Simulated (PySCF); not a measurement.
This PySCF input asks for the NMR shieldings of SMILES C1C(PC=C)CCC1, C7H13P; the geometry comes from PBE0-D3(BJ)/def2-SVP.

```python
import basis_set_exchange as bse
import numpy as np
from pyscf import gto, dft
from pyscf.prop import nmr

atoms = """
C     3.682930    0.414720    0.652033
C     2.664785    0.406061   -0.213777
P     1.522969   -0.975985   -0.536237
C    -0.074553   -0.271533    0.115548
C    -1.206377   -1.298742    0.155833
C    -2.462573   -0.436790    0.314186
C    -2.152300    0.882153   -0.428307
C    -0.654277    0.821536   -0.787951
H     3.876310   -0.428158    1.323999
H     4.370276    1.264270    0.716821
H     2.525198    1.274480   -0.871283
H     1.877073   -1.759977    0.605425
H     0.089635    0.134698    1.128743
H    -1.232327   -1.847289   -0.802573
H    -1.088529   -2.045772    0.955837
H    -2.639024   -0.237687    1.383109
H    -3.365133   -0.939098   -0.064987
H    -2.770036    1.002254   -1.330887
H    -2.369221    1.750173    0.212407
H    -0.527149    0.519315   -1.842305
H    -0.144045    1.788920   -0.668297
"""
names = dict.fromkeys(["C", "P", "H"], "pcSseg-1")
basis = {el: gto.basis.parse(bse.get_basis(n, elements=[el], fmt="nwchem")) for el, n in names.items()}
mol = gto.M(atom=atoms, basis=basis, charge=0, verbose=0)
mf = dft.RKS(mol, xc="HYB_GGA_XC_WB97X_D")
mf.grids.level = 2
mf.grids.alignment = dft.numint.BLKSIZE   # the property module wants whole blocks of grid points
mf.conv_tol = 1e-9
mf.kernel()

calc = nmr.RKS(mf)   # GIAO
C = mf.mo_coeff
Co = C[:, mf.mo_occ > 0]
resp = mf.gen_response(singlet=True, hermi=2)
def vind(x):   # induced exchange potential for any number of trial vectors
    d = np.einsum("pi,xij,qj->xpq", C, 2 * x.reshape(-1, C.shape[1], Co.shape[1]), Co, optimize=True)
    return np.einsum("xpq,pi,qj->xij", resp(d - d.transpose(0, 2, 1)), C, Co, optimize=True).ravel()
mo1, _ = nmr.rhf.solve_mo1(calc, with_cphf=vind)
sigma = calc.kernel(mo1)
for i, s in enumerate(sigma):   # ppm
    print("%2d %-2s %9.2f" % (i, mol.atom_pure_symbol(i), np.trace(s) / 3))
```

Task: What does it print?

Result: 
```
 0 C      52.14
 1 C      38.95
 2 P     359.92
 3 C     146.35
 4 C     149.38
 5 C     157.56
 6 C     159.18
 7 C     151.35
 8 H      25.50
 9 H      25.62
10 H      25.12
11 H      27.23
12 H      29.64
13 H      30.35
14 H      29.81
15 H      29.89
16 H      29.69
17 H      29.72
18 H      29.77
19 H      30.26
20 H      29.66
```

These numbers come from an equivalent density-fitted implementation of the same equations, which agrees with the script to about 0.01 ppm for H and up to a few tenths of a ppm for heavy atoms, so last digits may differ.

Size and cost of the density-fitted run: 208 basis functions, 32 s wall time on 1 thread of an Intel Xeon 6975P-C, shared host; peak memory 1.2 GiB.
